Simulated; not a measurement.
Input:

Input:
```yaml
crystal:
  periodic: [false, false, false]
  atoms:
    - {symbol: Te, position_ang: [-0.00070909, 0.04327509, 0.00226130]}
    - {symbol: H, position_ang: [-1.16040669, -1.14501690, -0.04830027]}
    - {symbol: H, position_ang: [1.19727946, -1.10528797, -0.06928709]}
basis:
  gaussian:
    orbitals: def2-TZVPD
hamiltonian:
  xc: {name: wB97M-V}
total_charge: 1
magnetization: {spin_polarized: true, initial_magnetization: 1}
```

Task: Predict the final energy.

Result: -268.84212 Eh (wB97M-V/def2-TZVPD). The basis has 77 functions.
